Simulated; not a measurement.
# Ac(OH)3 in a box, plane waves

DFT PBE, scalar-relativistic, plane waves, PAW, molecule in a box. The geometry was relaxed with Gaussian bases (PBE; Ac Stuttgart RSC 1997 with ECP60, O def2-SVP, H def2-SVP).

```yaml
crystal:
  lattice:
    - [13.47, 0.0, 0.0]
    - [0.0, 14.17, 0.0]
    - [0.0, 0.0, 10.12]
  atoms:
    - { symbol: Ac, position: [0.44481292, 0.49989838, 0.44466403] }
    - { symbol: O, position: [0.60285895, 0.49989838, 0.51029249] }
    - { symbol: H, position: [0.66628582, 0.49989767, 0.55541304] }
    - { symbol: O, position: [0.36579065, 0.63000917, 0.51029249] }
    - { symbol: H, position: [0.33407647, 0.68222512, 0.55541304] }
    - { symbol: O, position: [0.3657899, 0.36978829, 0.51029249] }
    - { symbol: H, position: [0.33407572, 0.31757234, 0.55541304] }
basis:
  ecutwfc: 600
  ecutrho_ratio: 5
kpoints:
  mp_grid: { grid: [1, 1, 1] }
hamiltonian:
  xc: pbe
scf:
  occupations: { method: gaussian, width: 0.01 }
output:
  forces: true
  eigenvalues: true
  populations: true
  hubbard: { sites: [{ species: Ac, l: f }] }
```

Command:
```sh
dft run input.yaml --threads 4 --pin off --max-ram 8192MiB --backend cpu --events-out ev --progress --plain --runs-dir out
```
It took 8 s on 4 threads of Arm Neoverse V2 (shared host), peak memory 4.2 GiB.

Q: How does the SCF go?

A: 
```
SCF iter   1: F=—  HF=-17797.020765 eV  |F-HF|=—  |Δ(HF+E_count)|=         —  Δρ=3.57e-2
preconditioner: auto → Resta (q_TF=auto, 1.441 Å⁻¹)  ε∞=1.1  [insulator: Δε(μ)=8.833 eV  Ē_g=13.464 eV  σ=0.010 eV  W_gap=1.00  n_
SCF iter   2: F=—  HF=-17790.278166 eV  |F-HF|=—  |Δ(HF+E_count)|=    6.74e0  Δρ=3.09e-2
SCF iter   3: F=—  HF=-17787.640817 eV  |F-HF|=—  |Δ(HF+E_count)|=    2.64e0  Δρ=6.20e-3
SCF iter   4: F=—  HF=-17787.451917 eV  |F-HF|=—  |Δ(HF+E_count)|=   1.89e-1  Δρ=3.20e-3
...
SCF iter   6: F=—  HF=-17787.390114 eV  |F-HF|=—  |Δ(HF+E_count)|=   1.16e-2  Δρ=1.42e-4
SCF iter   7: F=—  HF=-17787.390212 eV  |F-HF|=—  |Δ(HF+E_count)|=   9.73e-5  Δρ=1.10e-4
SCF iter   8: F=—  HF=-17787.390125 eV  |F-HF|=—  |Δ(HF+E_count)|=   8.65e-5  Δρ=1.73e-5
SCF iter   9: F=—  HF=-17787.390291 eV  |F-HF|=—  |Δ(HF+E_count)|=   1.66e-4  Δρ=8.18e-6
SCF iter  10: F=-17787.390291 eV  HF=-17787.390291 eV  |F-HF|=7.46e-8  |Δ(HF+E_count)|=   2.88e-7  Δρ=2.10e-6
```

Q: Which levels lie next to the highest filled one (eV, counted from it)?

A: Filled: -11.69, -4.28, -3.47, -3.47, -0.35, -0.35, -0.06, -0.06, -0.02, 0.00. Empty: 4.21, 5.73, 5.95, 5.97, 6.18, 6.24, 6.54.

Q: How is the f shell of Ac1 filled?

A: Natural occupations, full = 1; each spin alike: 0.02, 0.02, 0.02, 0.04, 0.04, 0.05, 0.07; in all 0.52 e.

Q: What forces are left at this geometry, relaxed with Gaussian bases (eV/Å)?

A: 
```
Ac   0.00  0.00 -0.04
O    0.22  0.00  0.11
H   -0.20  0.00 -0.10
O   -0.11  0.19  0.11
H    0.10 -0.17 -0.10
O   -0.11 -0.19  0.11
H    0.10  0.17 -0.10
```

The highest of the empty levels listed lie near the vacuum level and may be states of the box.
